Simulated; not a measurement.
Reaction (formal exchange of groups at the Al–Si bond): `[CH3][Al]([AlH2])[SiH3]` + `CCl` → `[CH3][Al]([AlH2])[CH2]Cl` + SiH₄

Computed with an electronic-structure code on PBE0-D4/def2-TZVP structures; ΔE is electronic, products minus reactants. CBS: MP2 limit from def2 TZ/QZ plus the TZ coupled-cluster correction, frozen cores. This one scheme is used for every species. One conformer a species, not always the lowest. Close contacts that the SMILES don't draw, and that count in the energies: Cl···Al 2.50 Å in `[CH3][Al]([AlH2])[CH2]Cl`.

```
                   species  HF/def2-TZVPP energy (Eh)
 `[CH3][Al]([AlH2])[SiH3]`                 -815.30739
                     `CCl`                 -499.14095
`[CH3][Al]([AlH2])[CH2]Cl`                -1023.18938
                      SiH₄                 -291.25838
```

Problem. Work out ΔE.

Solution. ΔE = (-1023.18938) + (-291.25838) − (-815.30739) − (-499.14095) = 0.00058 Eh = +1.5 kJ/mol. CCSD(T)/CBS gives -5.7 kJ/mol.

Largest T1 diagnostic among the species: 0.012.

The D4 term adds −5.3 kJ/mol with B3LYP and −2.8 kJ/mol with PBE0; it sums over pairs of atoms, weighted by their polarisabilities, and B3LYP, whose exchange is more repulsive, gets the larger term. In def2-TZVPP, CCSD(T) changes the Hartree–Fock value by −7.2 kJ/mol (the triples alone add −2.7 kJ/mol) and MP2 changes it by −15.5 kJ/mol.

B3LYP here is the variant with VWN-RPA as its local correlation; programs differ in this.

Wall times of runs on species here (5 to 12 atoms): PBE0-D4/def2-TZVPP single point (4 runs), 0.45 to 7 s each; PBE0-D4/def2-TZVP relaxation (4 runs), 2 s to 3.5 min each. They ran on 2 to 4 threads of Arm Neoverse N1 or Arm Neoverse V1 (where recorded). Some hosts were shared with other jobs. The program was a development build.
